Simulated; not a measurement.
Reaction (substitution at a C–C bond): `N#Cc1cccnc1` + H–F → `Fc1cccnc1` + `C#N`

Computed with an electronic-structure code on PBE0-D4/def2-TZVP structures; ΔE is electronic, products minus reactants. CCSD(T)/CBS adds triple-zeta CCSD(T) − MP2 to the extrapolated MP2 energy (def2 sets, frozen cores). This one scheme is used for every species. DFT in def2-TZVPP.

CCSD(T)/CBS gives +0.79 eV.

Q: Another level gave +0.64 eV. Which?
A. PBE-QIDH/def2-TZVPP
B. r2SCAN0/def2-TZVPP
C. MP2/def2-TZVPP
D. HF/def2-TZVPP

A: D. HF/def2-TZVPP 0.64, r2SCAN0 0.72, PBE-QIDH 0.80, MP2/def2-TZVPP 0.88 eV.

Largest T1 diagnostic among the species: 0.014.

The D4 term adds +0.07 eV with B3LYP and +0.04 eV with PBE0; it sums over pairs of atoms, weighted by their polarisabilities, and B3LYP, whose exchange is more repulsive, gets the larger term. From BLYP to BHLYP (50 % exact exchange), in def2-TZVPP and without D4, ΔE moves by +0.07 eV. In def2-TZVPP, CCSD(T) changes the Hartree–Fock value by +0.12 eV (the triples alone add +0.03 eV) and MP2 changes it by +0.25 eV.

B3LYP here is the variant with VWN-RPA as its local correlation; programs differ in this.

CCSD(T)/CBS has its own doubt, a few kJ/mol and more with outer-core shells, so smaller differences from it don't rank the levels.

Wall times of runs on species here: PBE0-D4/def2-TZVP vibrational analysis (4 runs), 1.2 s to 2.9 min each. They ran on 2 to 4 threads of AMD EPYC 7B13 or AMD EPYC 7R13 (where recorded), plus one NVIDIA H100 GPU for one of the runs. Some shared hosts and GPUs; development build.
